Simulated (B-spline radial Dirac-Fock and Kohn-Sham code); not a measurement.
## Form factor and incoherent scattering function of Cf²⁺

System: californium as Cf²⁺, configuration [Rn] 5f10, inside a Watson sphere of charge -2 and radius 3 Å (a model of the Madelung potential; inside it an electron's potential energy is raised by 9.6 eV).

Calculated with a radial B-spline solver, using Dirac-Fock orbitals of the configuration average with a finite nucleus. f₀ is the Fourier transform of the spherical electron density, S the Waller-Hartree incoherent function, and s = sin θ/λ.

| s (Å⁻¹) | f₀ | S |
| --- | --- | --- |
| 0 | 96.000 | 0.000 |
| 0.07 | 94.129 | 2.051 |
| 0.09 | 92.972 | 3.211 |
| 0.11 | 91.592 | 4.498 |
| 0.14 | 89.187 | 6.526 |
| 0.17 | 86.494 | 8.530 |
| 0.21 | 82.663 | 11.044 |
| 0.26 | 77.813 | 13.935 |
| 0.33 | 71.420 | 17.700 |
| 0.4 | 65.782 | 21.224 |
| 0.5 | 59.032 | 25.787 |
| 0.61 | 52.988 | 30.282 |
| 0.76 | 46.363 | 35.791 |
| 0.94 | 40.127 | 41.611 |
| 1.16 | 34.198 | 47.722 |
| 1.44 | 28.224 | 53.787 |
| 1.77 | 22.652 | 59.056 |
| 2.19 | 17.724 | 64.467 |
| 2.71 | 14.342 | 70.141 |
| 3.35 | 11.963 | 75.610 |
| 4.14 | 9.480 | 80.202 |
| 5.12 | 7.005 | 83.928 |
| 6.33 | 5.344 | 87.047 |

f₀ starts at the number of electrons, 96, and has fallen to half at s ≈ 0.72 Å⁻¹. The sum of ⟨r²⟩ over the electrons is 53.57 bohr².
